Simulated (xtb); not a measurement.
C3H10O3Sn, singlet, at a GFN2-xTB geometry (such geometries of metal compounds can be far from the true shape), atoms displaced at random by about 0.06 Å a coordinate; xtb with GFN2-xTB.

Starting point, a job that works:

xtb was given this input:
```
$ xtb mol.xyz --gfn 2 --chrg 0 --uhf 0 --opt --json

# file mol.xyz
17

C     -1.94858994    -1.71884161    -0.77571924
C     -1.78577101    -0.35418923    -0.24957792
C     -2.34548523     0.76069618    -1.16971624
Sn     0.28207076     0.05668487     0.29999959
O      1.46839159     0.23409437    -1.31723112
O      1.28084541    -1.29462122     1.22443600
O      0.67378669     1.86288080     1.21835136
H     -1.42571905    -1.90882233    -1.68028459
H     -1.53966848    -2.35161332    -0.14607243
H     -2.99737693    -1.96671247    -0.80546807
H     -2.36123655    -0.23206100     0.73445921
H     -3.35883735     0.54589991    -1.42058654
H     -1.77199405     0.70018443    -2.18702315
H     -2.18077107     1.77003014    -0.88407861
H      2.18568538    -0.37501593    -1.54970851
H      1.57819635    -0.99364023     2.15541947
H      1.18734017     2.46987751     0.74438787
```

It converges to -25.81294 Eh.

Edit:
```diff
-$ xtb mol.xyz --gfn 2 --chrg 0 --uhf 0 --opt --json
+$ xtb mol.xyz --gfn 2 --chrg 0 --uhf 0 --opt --charge=0 --json
```

Problem. What happens when this is run?

Solution. An option is misspelt. The program ignores the option; the run is otherwise unchanged.

Edit:
```diff
-$ xtb mol.xyz --gfn 2 --chrg 0 --uhf 0 --opt --json
+$ xtb mol.xyz --gfn 2 --chrg 0 --uhf 0 --opt --cycles 2 --json
```

Problem. What does the program do after this edit?

Solution. --cycles 2 stops the optimiser early. The run doesn't converge: `*** FAILED TO CONVERGE GEOMETRY OPTIMIZATION IN 2 ITERATIONS ***`.

Edit:
```diff
-$ xtb mol.xyz --gfn 2 --chrg 0 --uhf 0 --opt --json
+$ xtb mol.xyz --gfn 3 --chrg 0 --uhf 0 --opt --json
```

Problem. What does the program do after this edit?

Solution. --gfn 3 names no method. The program accepts it and gives the same energy as the correct input, -25.81294 Eh, so here the slip does no harm.
